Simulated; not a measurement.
The same path of ClHS2Si (5 atoms, charge 0, multiplicity 1) was run twice with different band settings. Lost on the way: Si2–H5. Made: S4–H5.

Theory: RKS PBE-D4/def2-SVP.

Relaxed end points:

```xyz
5
Properties=species:S:1:pos:R:3
Cl 1.360 -0.134 1.698
Si 0.014 0.257 0.188
S -1.250 -1.293 -0.500
S 0.407 -0.461 -1.762
H -0.532 1.630 0.376
```

```xyz
5
Properties=species:S:1:pos:R:3
Cl 1.766 -0.853 1.621
Si -0.088 0.146 1.289
S -1.021 -1.125 -0.368
S 0.149 0.429 -1.181
H -0.807 1.402 -1.362
```

Common settings: movable images 9; climbing image yes; spring 5.0 eV/Å²; start path through a guess of the saddle point; force threshold 0.05 eV/Å; iteration limit 60; end points relaxed.

| run | optimiser |
| --- | --- |
| 1 | quadratic models (default) |
| 2 | fire |

**Question.** What does each run give, and how far can it be trusted?

**Answer.** Run 1: converged after 7 iterations, highest image 1.468 eV above the first end. A vibrational analysis at the climbing image gives one clearly imaginary mode, 683i cm⁻¹: a first-order saddle point.
Run 2: converged after 23 iterations, highest image 1.468 eV above the first end. Another band between the same ends (9 images) ends at a top of the same energy, where a vibrational analysis finds 1 clearly imaginary mode.
The orbitals stay closed-shell, which can raise the energy where a bond breaks towards radicals; this wasn't checked here.

Wall times: PBE-D4/def2-SVP relaxation (2 runs, 5 atoms), 6 to 16 s each; PBE-D4/def2-SVP vibrational analysis, 25 s; PBE-D4/def2-SVP path search (2 runs, 5 atoms), 81 s to 4 min each. They ran on one thread of Intel Xeon 6975P-C (Granite Rapids). Each time covers all that its run computed. The hosts were shared with other jobs. The program was a development build.
